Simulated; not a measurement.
Geometry (Å), basis def2-TZVPD:
```xyz
19

C      1.89545    -0.71085    -0.76156
C      1.19552     0.65637    -0.61573
C     -0.03363     0.62443     0.23196
C      0.11314     0.55210     1.71401
C     -1.37058     0.34431    -0.37347
C     -1.83376    -1.11993    -0.23473
H      2.17428    -1.11302     0.21408
H      2.80445    -0.62047    -1.36051
H      1.24194    -1.43664    -1.24804
H      1.91692     1.36173    -0.18709
H      0.94675     1.02866    -1.61420
H      0.95714     1.15352     2.06299
H      0.29510    -0.47333     2.07141
H     -0.78916     0.90002     2.22453
H     -1.35975     0.61256    -1.43366
H     -2.12726     0.98073     0.10301
H     -1.14596    -1.79997    -0.73967
H     -1.88513    -1.41595     0.81452
H     -2.82609    -1.25636    -0.67021
```

Output of a run of the program:

```
WARN dft: RAYON_NUM_THREADS=12 ignored (pool sized by the plan → 12); use --threads N
Functional definition: B97M-V
integrals: 0.36 GiB planned
1707 factors; their error is unknown
0.61 GiB of the device are held for the grids
2.21 GiB of device memory are held for the factors and their scratch space
mean field: 3.93 GiB planned
mean field evaluation 1: about -6418.3623 eV, gradient 5.9e1 eV
mean field evaluation 2: about -6388.1951 eV, gradient 9.1e1 eV
mean field evaluation 4: about -6435.5721 eV, gradient 5.7e0 eV
mean field evaluation 8: about -6435.7354 eV, gradient 2.7e-1 eV
mean field evaluation 16: about -6435.6507 eV, gradient 9.4e-4 eV
mean field -6435.65063613 eV, -236.5057986371 hartree, gradient 6.4e-5 eV, S^2 0.755171; 0 other end points of the search recorded, 0 dependent functions left out
the calculation of the forces begins
reference -6435.65072385 eV, -236.5058018608 hartree; 25, 24 occupied and 314, 315 virtual orbitals, 1707 factors
Total energy: -6435.65072385 eV, -236.5058018608 hartree
Atom 0 at     1.895446    -0.710846    -0.761560 Å, force    -0.071194     0.151838     0.020557 eV/Å
Atom 1 at     1.195518     0.656368    -0.615734 Å, force    -0.066153    -0.141148     0.080520 eV/Å
Atom 2 at    -0.033632     0.624427     0.231960 Å, force     0.011333    -0.087260    -0.012747 eV/Å
Atom 3 at     0.113141     0.552096     1.714006 Å, force    -0.021611     0.009111    -0.193144 eV/Å
Atom 4 at    -1.370584     0.344309    -0.373466 Å, force     0.105231    -0.118786     0.082142 eV/Å
Atom 5 at    -1.833762    -1.119934    -0.234733 Å, force     0.045146     0.163844    -0.008639 eV/Å
Atom 6 at     2.174278    -1.113024     0.214084 Å, force    -0.032790     0.043700    -0.110683 eV/Å
Atom 7 at     2.804452    -0.620473    -1.360514 Å, force    -0.108897    -0.022394     0.076236 eV/Å
Atom 8 at     1.241945    -1.436638    -1.248045 Å, force     0.071195     0.077566     0.055849 eV/Å
Atom 9 at     1.916922     1.361729    -0.187090 Å, force    -0.060368    -0.062166    -0.034339 eV/Å
Atom 10 at     0.946749     1.028663    -1.614201 Å, force     0.018040    -0.031825     0.090587 eV/Å
Atom 11 at     0.957139     1.153523     2.062990 Å, force    -0.089425    -0.074567    -0.037054 eV/Å
Atom 12 at     0.295095    -0.473329     2.071413 Å, force    -0.016827     0.104214    -0.014027 eV/Å
Atom 13 at    -0.789160     0.900022     2.224527 Å, force     0.095590    -0.047138    -0.054868 eV/Å
Atom 14 at    -1.359752     0.612558    -1.433658 Å, force     0.004458    -0.018422     0.096016 eV/Å
Atom 15 at    -2.127260     0.980732     0.103014 Å, force     0.059985    -0.057255    -0.037893 eV/Å
Atom 16 at    -1.145955    -1.799967    -0.739667 Å, force    -0.073905     0.072135     0.058258 eV/Å
Atom 17 at    -1.885129    -1.415953     0.814515 Å, force     0.007801     0.032230    -0.116639 eV/Å
Atom 18 at    -2.826085    -1.256362    -0.670209 Å, force     0.122392     0.006325     0.059868 eV/Å
Dipole moment:     0.003250    -0.021290     0.002111 e Å
```

Question: Write an input that produces this run.

Answer: Several could match; the one computed here: 
Input:
```yaml
crystal:
  periodic: [false, false, false]
  atoms:
    - {symbol: C, position_ang: [1.89544576, -0.71084597, -0.76156033]}
    - {symbol: C, position_ang: [1.19551772, 0.65636782, -0.61573374]}
    - {symbol: C, position_ang: [-0.03363174, 0.62442671, 0.23195955]}
    - {symbol: C, position_ang: [0.11314075, 0.55209630, 1.71400645]}
    - {symbol: C, position_ang: [-1.37058373, 0.34430894, -0.37346568]}
    - {symbol: C, position_ang: [-1.83376190, -1.11993413, -0.23473310]}
    - {symbol: H, position_ang: [2.17427819, -1.11302371, 0.21408419]}
    - {symbol: H, position_ang: [2.80445185, -0.62047251, -1.36051361]}
    - {symbol: H, position_ang: [1.24194456, -1.43663787, -1.24804494]}
    - {symbol: H, position_ang: [1.91692186, 1.36172873, -0.18708954]}
    - {symbol: H, position_ang: [0.94674874, 1.02866343, -1.61420053]}
    - {symbol: H, position_ang: [0.95713903, 1.15352260, 2.06298984]}
    - {symbol: H, position_ang: [0.29509526, -0.47332882, 2.07141319]}
    - {symbol: H, position_ang: [-0.78916006, 0.90002156, 2.22452659]}
    - {symbol: H, position_ang: [-1.35975169, 0.61255806, -1.43365822]}
    - {symbol: H, position_ang: [-2.12725957, 0.98073184, 0.10301448]}
    - {symbol: H, position_ang: [-1.14595524, -1.79996674, -0.73966704]}
    - {symbol: H, position_ang: [-1.88512894, -1.41595303, 0.81451501]}
    - {symbol: H, position_ang: [-2.82608513, -1.25636162, -0.67020851]}
basis:
  gaussian:
    orbitals: def2-TZVPD
hamiltonian:
  xc: {name: B97M-V}
magnetization: {spin_polarized: true, initial_magnetization: 1}
output: {forces: true}
```
